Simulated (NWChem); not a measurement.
|  | SMILES | formula | geometry optimised at |
|---|---|---|---|
| A | [SeH][ZnH] | ZnH2Se | PBE0/def2-SVP |
| B | [NH2][In]([OH])[Cl] | InNH3OCl | PBE0/def2-SVP |
| C | NB(O)Cl | BNH3OCl | PBE0/def2-SVP |
| D | [Cl][Ga]([OH])[NH2] | GaNH3OCl | PBE0/def2-SVP |

Problem. Rank by static isotropic polarisability, lowest first, as NWChem gives it at PBE0/def2-SVPD; def2 core potentials past Kr. Flexible species stand in one conformer each, which need not be the lowest.

Solution. C (41.3 bohr³), D (52.9 bohr³), A (57.2 bohr³), B (62.0 bohr³)
